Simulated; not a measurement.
`BB(C)F` + `C[CH2][SnH2][F]` → `BB(C)C` + `F[CH2][SnH2][F]`  (redistribution)

Program: an electronic-structure code. Geometries: PBE0-D4/def2-TZVP. ΔE: electronic, gas phase. CBS: MP2 limit from def2 TZ/QZ plus the TZ coupled-cluster correction, frozen cores. Functionals use def2-TZVPP. Elements past krypton have def2 core potentials. For Sn outer-core shells are correlated without core-valence functions, which leaves a few kJ/mol of doubt a bond. Each species was taken in one conformer, which may not be the lowest.

| species | BHLYP-D4 energy (Eh) |
| --- | --- |
| `BB(C)F` | -190.67444 |
| `C[CH2][SnH2][F]` | -394.50770 |
| `BB(C)C` | -130.66963 |
| `F[CH2][SnH2][F]` | -454.43659 |

Task: Work out ΔE.

Result: ΔE = (-130.66963) + (-454.43659) − (-190.67444) − (-394.50770) = 0.07592 Eh = +47.6 kcal/mol. CCSD(T)/CBS gives +48.4 kcal/mol.

Largest T1 diagnostic among the species: 0.013.

From BLYP to BHLYP (50 % exact exchange), in def2-TZVPP and without D4, ΔE moves by +3.4 kcal/mol. Leaving LDA and LC-ωPBE aside and taking each functional with its dispersion term where it has one, the values, not all of them listed here, spread over 4.8 kcal/mol, from revPBE-D4 to PBE-QIDH. LDA lies +1.3 kcal/mol from PBE without D4. At CCSD(T), def2-SVP lies +3.1 kcal/mol from the extrapolated value and def2-TZVPP +0.3 kcal/mol.

Wall-clock times of runs on species here (8 to 12 atoms): revPBE-D4/def2-TZVPP single point (4 runs), 0.85 to 2 s each; CCSD(T)/def2-TZVPP single point (4 runs), 40 s to 5.7 min each. They ran on 2 to 4 threads of various AMD EPYC and Arm Neoverse processors. The hosts were shared, so the times are rough. The program was a development build.
